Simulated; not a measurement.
Consider the germylene formation by 1,1-elimination: `C[O][GeH]([OH])[OH]` → `C[O][GeH]` + `OO`.

Isolated molecules relaxed with PBE0-D4/def2-TZVP; ΔE leaves out vibrations. CCSD(T)/CBS adds triple-zeta CCSD(T) − MP2 to the extrapolated MP2 energy (def2 sets, frozen cores). This one scheme is used for every species. DFT in def2-TZVPP. B3LYP here is the variant with VWN-RPA as its local correlation; programs differ in this. For Ge outer-core shells are correlated without core-valence functions, which leaves a few kJ/mol of doubt a bond. Scalar relativity is left out up to krypton. Each species was taken in one conformer, which may not be the lowest.

```tsv
level	ΔE (eV)
r2SCAN-D4	5.48
B3LYP-D4	5.13
CAM-B3LYP-D4	5.37
BLYP	4.64
r2SCANh	5.54
HF/def2-SVP	5.57
CCSD/def2-TZVPP	5.62
CCSD(T)/def2-TZVPP	5.59
```

Problem. What does CCSD(T)/CBS give? (Best estimate.)

Solution. Computed: +5.53 eV. The listed levels differ from it by -0.05, -0.40, -0.16, -0.89, 0.01, 0.04, 0.09, 0.06 eV.

Largest T1 diagnostic among the species: 0.016.

From BLYP to BHLYP (50 % exact exchange), in def2-TZVPP and without D4, ΔE moves by +0.83 eV. The D4 term adds +0.11 eV with B3LYP and +0.06 eV with PBE0; it sums over pairs of atoms, weighted by their polarisabilities, and B3LYP, whose exchange is more repulsive, gets the larger term. At CCSD(T), def2-SVP lies −0.22 eV from the extrapolated value and def2-TZVPP +0.05 eV.

CCSD(T)/CBS has its own doubt, a few kJ/mol and more with outer-core shells, so smaller differences from it don't rank the levels.

Wall-clock times of runs on species here (4 to 11 atoms): PBE0-D4/def2-TZVPP single point (3 runs), 0.45 to 3.7 s each; CCSD(T)/def2-SVP single point (3 runs), 0.2 to 14 s each; PBE0-D4/def2-TZVP relaxation (3 runs), 7.5 to 40 s each; PBE0-D4/def2-TZVP vibrational analysis (3 runs), 4 s to 3.4 min each. They ran on 2 to 4 threads of Arm Neoverse V1 (where recorded). Some hosts were shared with other jobs. The program was a development build.
